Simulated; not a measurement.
A set of 12 reactions (group exchange), with CCSD(T)/CBS values in kJ/mol:

| reaction | ΔE |
| --- | --- |
| `N[SiH](F)[Si](N)(Cl)Cl` + `CO[SiH2]N` → `CO[Si@@H](N)[Si@H](N)F` + `N[SiH](Cl)Cl` | 8.8 |
| `[OH][Ge]([F])([Cl])[GeH3]` + `CSCN` → `NC[S][GeH3]` + `[CH3][Ge]([OH])([F])[Cl]` | -64.5 |
| `CCB(N)O` + `OCS` → `NB(O)CO` + `CCS` | -2.1 |
| `C[NH][Ga]([SH])[Cl]` + `CC=C=N` → `[SH][GaH][Cl]` + `CNCC=C=N` | 101.7 |
| `F[SiH](F)O[SiH2]S` + `CC` → `CC[SiH2]S` + `O[SiH](F)F` | 117.6 |
| `NB(N)O[SiH3]` + `COC(O)Cl` → `NB(Cl)O[SiH3]` + `COC(N)O` | -16.7 |
| `Cl[SiH2][SnH3]` + `C[SiH2]O` → `O[SiH2][CH2][SnH3]` + `[SiH3]Cl` | 29.4 |
| `BC[O][AlH][Cl]` + `CC(C)(C)C` → `CC(C)(C)[CH2][AlH][Cl]` + `BCO` | 148.0 |
| `B[SiH]1BS1` + `CO[SiH2][AlH2]` → `BCO[SiH2][AlH2]` + `B1[SiH2]S1` | 3.2 |
| `[AlH2][SiH2][GeH3]` + `C=CC=C` → `C=C[C](=C)[AlH2]` + `[SiH3][GeH3]` | 8.3 |
| `COB(O)C(C)C` + `[F][GeH]` → `C[CH](C)[Ge][F]` + `COBO` | -10.1 |
| `C#COC[SiH3]` + `[CH2]1[NH][GeH2]1` → `[SiH3][CH]1[NH][GeH2]1` + `C#COC` | -28.0 |

Gas-phase electronic energies from the program, PBE0-D4/def2-TZVP geometries. CCSD(T)/CBS adds triple-zeta CCSD(T) − MP2 to the extrapolated MP2 energy (def2 sets, frozen cores). This one scheme is used for every species. Functionals use def2-TZVPP. B3LYP here is the variant with VWN-RPA as its local correlation; programs differ in this. def2 core potentials past Kr. For Ga, Ge, Sn outer-core shells are correlated without core-valence functions, which leaves a few kJ/mol of doubt a bond. Scalar relativity is left out up to krypton. Each species was taken in one conformer, which may not be the lowest. Close contacts that the SMILES don't draw, and that count in the energies: O···B 1.68 Å in `BCO`.

Q: Give the mean, mean absolute and largest difference (level minus CCSD(T)/CBS, kJ/mol) for: r2SCAN-D4, B3LYP-D4, ωB97X-V, ωB97M-V, B2PLYP, PBE, B3LYP, HF/def2-TZVPP, SCS-MP2/def2-TZVPP, CCSD/def2-TZVPP, CCSD(T)/def2-TZVPP, MP2/def2-QZVPP, MP2/CBS(def2), CCSD/CBS(def2). (Best estimate.)

A: the program gave:
```tsv
level	mean	mean absolute	largest
r2SCAN-D4	2.1	3.9	10.2
B3LYP-D4	3.6	4.8	11.2
ωB97X-V	0.3	3.3	-8.9
ωB97M-V	-0.9	4.1	-9.6
B2PLYP	2.4	3.1	11.1
PBE	2.3	9.3	18.5
B3LYP	4.9	6.1	16.4
HF/def2-TZVPP	5.5	9.5	51.7
SCS-MP2/def2-TZVPP	-1.0	3.1	-7.5
CCSD/def2-TZVPP	0.5	2.4	6.3
CCSD(T)/def2-TZVPP	-0.5	1.8	4.4
MP2/def2-QZVPP	-2.0	3.0	-8.1
MP2/CBS(def2)	-1.9	3.1	-7.7
CCSD/CBS(def2)	1.1	1.7	8.6
```

The largest T1 diagnostic in the set is 0.020, for `B[SiH]1BS1` (customary mark 0.02).

CCSD(T)/CBS is a level of theory with its own doubt, and the functionals carry their triple-zeta basis error, so these figures describe this set and don't rank the functionals.

Wall-clock times of runs on species here (3 to 19 atoms): PBE0-D4/def2-TZVPP single point (48 runs), 0.65 to 15 s each on 2 to 4 threads, plus one NVIDIA H100 GPU for 5 of the runs; B97M-V/def2-TZVPP single point (39 runs), 1.8 to 20 s each on 2 to 4 threads, plus one NVIDIA H100 GPU for 4 of the runs; CCSD(T)/def2-QZVPP single point (7 runs), 6.5 s to 4.8 min each on 2 threads, plus one NVIDIA H100 GPU for 4 of the runs; PBE0-D4/def2-TZVP vibrational analysis (35 runs), 13 s to 6.8 min each on 2 to 4 threads, plus one NVIDIA H100 GPU for 3 of the runs. They ran on various AMD EPYC, Arm Neoverse and Intel Xeon processors (where recorded). Some hosts and some GPUs were shared, so the times are rough. The program was a development build.
